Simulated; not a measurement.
The numbers below are computed, except where a source is named.
Task: Es3+, 96 electrons, occupied as [Rn] 5f9.75 6f0.25 (fractional occupations, a model configuration). Level of theory: scalar-relativistic Kohn-Sham, PBEsol, spin-polarised, spherical densities, finite nucleus; open shells are filled with parallel spins first (spin-orbit coupling, left out, can overturn this in heavy ions); Fermi nuclear charge, rms radius 5.85 fm (estimated from 0.836 A^(1/3) + 0.57 fm) (a radial shooting solver on a logarithmic mesh with Libxc functionals). Some entries of the table are withheld. Estimate them.

orbital  occ.  eigenvalue (eV)  <1/r> (bohr^-1)
1s down     1        -138976.8            140.8
1s up       1        -138976.8            140.8
2s up       1        -26773.12            33.24
2s down     1        -26773.10            33.24
2p up       3        -21633.18            26.56
2p down     3        -21633.15            26.56
3s up       1        -6939.808            12.16
3s down     1        -6939.205            12.16
3p up       3        -5536.694            10.31
3p down     3        -5536.055            10.31
3d up       5        -4452.117            9.473
3d down     5        -4451.606            9.473
4s up       1        -1864.747            5.331
4s down     1        -1864.342            5.330
4p up       3        -1407.662            4.592
4p down     3        -1407.311            4.592
4d up       5        -994.7390            4.144
4d down     5        -994.3470            4.144
4f up       7        -574.4546            3.805
4f down     7        -573.8591            3.806
5s up       1        -452.5592            2.462
5s down     1        -450.7242            2.467
5p up       3        -306.3805            2.096
5p down     3        -304.0749            2.100
5d up       5              (1)            1.761
5d down     5              (2)            1.764
6s up       1         -90.2683            1.058
6s down     1         -87.9948            1.051
6p up       3         -55.0200           0.8319
6p down     3         -53.3921           0.8216
5f up       7              (3)            1.228
5f down  2.75              (4)            1.218
6f up    0.25         -10.1089              (5)

Result: 
(1) 5d up eigenvalue (eV): -165.6817
(2) 5d down eigenvalue (eV): -163.0332
(3) 5f up eigenvalue (eV): -37.4690
(4) 5f down eigenvalue (eV): -34.9167
(5) 6f up <1/r> (bohr^-1): 0.2476

Timing: the run behind this took 0.46 s (wall time) on one thread (processor not recorded).
